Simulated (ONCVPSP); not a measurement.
**Plane-wave convergence, ONCV potential for gold (Au)**

ONCVPSP 4.0.1 input, shortened (lines: element, Z, core and valence counts, functional; n l f; lmax; l rc ep ncon nbas qcut; lloc lpopt rc5 dvloc0; l nproj debl; icmod fcfact rcfact), PBE, scalar-relativistic:

```
  Au 79.00   10    5        4      upf
    1    0    2.00
    2    0    2.00
    2    1    6.00
    3    0    2.00
    3    1    6.00
    3    2   10.00
    4    0    2.00
    4    1    6.00
    4    2   10.00
    4    3   14.00
    5    0    2.00
    5    1    6.00
    5    2   10.00
    6    0    0.75
    6    1    0.25
    3
    0    1.40    0.00    4    8    8.40
    1    1.85    0.00    4    9    7.80
    2    1.70    0.00    4    8    9.50
    3    1.72    0.39    4    8    7.50
    4    4    1.20    0.00
    0    2    3.50
    1    3    1.00
    2    2    0.50
    3    1    1.70
    0    0.00    0.00
```

Question: For each optimised wave give the share of its norm inside rc, the residual kinetic energy above qcut (Ha) and the cutoffs (Ha) for errors of 10, 1, 0.1 and 0.01 mHa per electron.

Answer:

| wave | norm inside rc | residual KE | 10 mHa | 1 mHa | 0.1 mHa | 0.01 mHa |
| --- | --- | --- | --- | --- | --- | --- |
| 5s | 0.931 | 2.4e-05 | 22.9 | 28.4 | 32.4 | 57.9 |
| 6s | 0.048 | 1.6e-05 | 19.0 | 26.2 | 31.5 | 39.0 |
| 5p | 0.966 | 2.1e-08 | 12.8 | 16.2 | 19.2 | 21.6 |
| 6p | 0.023 | 8.0e-08 | 7.5 | 11.3 | 14.4 | 17.0 |
| p projector 3 | 0.094 | 7.4e-07 | 10.2 | 13.3 | 16.4 | 25.1 |
| 5d | 0.637 | 8.9e-09 | 16.5 | 21.8 | 26.2 | 30.2 |
| d projector 2 | 0.047 | 3.4e-10 | 11.1 | 16.8 | 21.9 | 26.2 |
| f projector 1 | 0.005 | 7.7e-07 | 2.2 | 8.0 | 16.0 | 22.3 |

The occupied waves need 28 Ha and 32 Ha for 1 and 0.1 mHa. Rows with under 1 % of the norm inside rc give no meaningful cutoff. 2 of 4 tests not solved or not reliable.

Cost: the ONCVPSP run behind this took 6 s (wall time) on one thread (processor not recorded).
